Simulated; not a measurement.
Values are calculated unless marked as measured or tabulated.
How relativity changes the ionisation of neutral francium ([Rn] 7s1) to Fr+ ([Rn]). Spin-unpolarised spherical Kohn-Sham, PBE, point nucleus unless stated (finite: rms radius 5.6951 fm), a radial shooting solver on a logarithmic mesh with Libxc functionals. A level marked "c x" has the speed of light scaled by that factor.

level                        E(Fr) (hartree)  E(Fr+) (hartree)  IE (eV)   HOMO  <r> HOMO (bohr)
non-rel.                         -22479.6791       -22479.5477    3.576     7s            6.161
scalar-rel.                      -24258.6004       -24258.4521    4.035     7s            5.514
scalar-rel., finite nucleus      -24248.4006       -24248.2525    4.032     7s            5.518
Dirac                            -24328.7531       -24328.6049    4.033  7s1/2            5.519
Dirac, finite nucleus            -24318.3899       -24318.2418    4.030  7s1/2            5.523
Dirac, c x 2                     -22867.9565       -22867.8220    3.660  7s1/2            6.026
Dirac, c x 5                     -22539.3274       -22539.1955    3.588  7s1/2            6.140
Dirac, c x 100                   -22479.8271       -22479.6957    3.576  7s1/2            6.161

NIST Atomic Spectra Database: 4.073 eV (measured). The relativistic part of the total energy of Fr is -1839 hartree (Dirac, finite nucleus), 8.2 % of the non-relativistic value. Spin polarisation and multiplet splitting of open shells are left out at every level.

Beside tabulated values, note that relativity, absent from the non-relativistic runs, is large for the heavy elements, and spin-unpolarised runs miss the spin-polarisation part of the exchange energy of open shells, and scalar-relativistic runs lack spin-orbit coupling.

Time and hardware: 16 timed runs behind this took 0.14 to 0.24 s of wall time each (median 0.2 s), on one thread (processor not recorded).
